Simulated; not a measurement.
Reaction: HSeF (selenohypofluorous acid, SMILES F[SeH]) + H+ → H2SeF+ (SMILES F[SeH2+])
Each species at its own B3LYP-D3(BJ)/def2-TZVP minimum.

Total energies in hartree. Open shells are spin-unrestricted; no spin-orbit coupling. Cores are frozen in correlated methods (noble-gas shells, and filled d and f shells in the p block). No relativity.

```csv
species,HF/cc-pVTZ,CCSD(T)/cc-pVTZ,HF/cc-pVQZ,CCSD(T)/cc-pVQZ,CCSDT(Q)/cc-pVTZ
1: HSeF (SMILES F[SeH]),-2499.91167,-2500.35448,-2499.92617,-2500.40724,-2500.35580
2: H2SeF+ (SMILES [SeH2+]F),-2500.17979,-2500.62611,-2500.19426,-2500.67621,-2500.62744
```

### Question
Work out the proton affinity (0 K, harmonic B3LYP-D3(BJ) zero-point energies), positive where energy is released in kcal/mol: take Hartree-Fock from cc-pVQZ, extrapolate the CCSD(T) correlation energy as X^-3 (X = 3, 4), and add CCSDT(Q) - CCSD(T) in cc-pVTZ. The further terms named in the bracket sum to -0.00967 hartree. 1 hartree = 627.51 kcal/mol.

### Answer

Species 1: correlation (64·(-0.48107) - 27·(-0.44281))/37 = -0.50899; step -0.00132; E1 = -2499.92617 + (-0.50899) + (-0.00132) = -2500.43648
H+ has no electrons: E = 0
Species 2: correlation (64·(-0.48195) - 27·(-0.44632))/37 = -0.50795; step -0.00133; E2 = -2500.19426 + (-0.50795) + (-0.00133) = -2500.70354
+1·E1 -1·E2 -0.00967 = 0.25739 hartree = 161.5 kcal/mol.
